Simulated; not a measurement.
Values are calculated unless marked as measured or tabulated.
The rubidium ion Rb2+, 35 electrons, occupied as [Ar] 3d10 4s2 4p5. Code: a radial shooting solver on a logarithmic mesh with Libxc functionals. Model: scalar-relativistic Kohn-Sham, SCAN, spin-polarised, spherical densities, finite nucleus; open shells are filled with parallel spins first (spin-orbit coupling, left out, can overturn this in heavy ions); meta-GGA in the generalised Kohn-Sham scheme; Fermi nuclear charge, rms radius 4.2036 fm.

Unscreened Slater integrals over Kohn-Sham orbitals (cm^-1). They are taken over the spin-up orbitals.

F0(4p,4p): 121510
F2(4p,4p): 64171
F0(4p,4s): 129070
G1(4p,4s): 87030
F0(4p,3d): 157530
F2(4p,3d): 33908
G1(4p,3d): 11132
G3(4p,3d): 10434
F0(4s,4s): 138490
F0(4s,3d): 176380
G2(4s,3d): 14677
F0(3d,3d): 382690
F2(3d,3d): 185080
F4(3d,3d): 116840

Derived for the open shells (J is the average intra-shell exchange parameter used in DFT+U). 4p: J = F2/5 = 12830 cm^-1.

Time and hardware: the calculation behind this needed 0.3 s on one thread (processor not recorded).
